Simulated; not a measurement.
Calculated with an electronic-structure code (gas phase, PBE0-D4/def2-TZVP geometries, no zero-point term in ΔE). CCSD(T)/CBS is the MP2 limit (def2-TZVPP, def2-QZVPP) plus CCSD(T) − MP2 in def2-TZVPP, frozen cores. This one scheme is used for every species. DFT in def2-TZVPP. Each species was taken in one conformer, which may not be the lowest.

Reaction (formal exchange of groups at the Si–F bond): `C#C[SiH](F)F` + fluoromethane → `C#C[SiH](F)CF` + H–F

(1) Is it downhill or uphill in electronic energy at CCSD(T)/CBS, and by how much? (Best estimate.)

(2) What do these levels give: LDA (SPW92), PBE0, CCSD(T)/def2-SVP, MP2/def2-TZVPP, CCSD(T)/def2-TZVPP, MP2/def2-QZVPP? (Best estimate.)

Largest T1 diagnostic among the species: 0.013.

## Answers

(1) The program gave: Uphill: ΔE = +40.5 kcal/mol.

(2) The program gave: LDA (SPW92) 37.6, PBE0 39.4, CCSD(T)/def2-SVP 39.8, MP2/def2-TZVPP 41.2, CCSD(T)/def2-TZVPP 40.9, MP2/def2-QZVPP 41.1 kcal/mol.

The D4 term adds −1.5 kcal/mol with B3LYP and −0.9 kcal/mol with PBE0; it sums over pairs of atoms, weighted by their polarisabilities, and B3LYP, whose exchange is more repulsive, gets the larger term. Leaving LDA and LC-ωPBE aside and taking each functional with its dispersion term where it has one, the values, not all of them listed here, spread over 6.2 kcal/mol, from revPBE-D4 to B97M-V. In def2-TZVPP, CCSD(T) changes the Hartree–Fock value by −5.8 kcal/mol (the triples alone add −0.7 kcal/mol) and MP2 changes it by −5.5 kcal/mol.

B3LYP here is the variant with VWN-RPA as its local correlation; programs differ in this.

Wall-clock times of runs on species here (2 to 10 atoms): CCSD(T)/def2-SVP single point (4 runs), 0.15 to 7.5 s each; PBE0-D4/def2-TZVPP single point (4 runs), 0.15 to 4.2 s each; PBE0-D4/def2-TZVP relaxation (4 runs), 0.76 to 26 s each; PBE0-D4/def2-TZVP vibrational analysis (4 runs), 1.2 s to 2.7 min each. They ran on 2 to 4 threads (processor not recorded). The program was a development build.
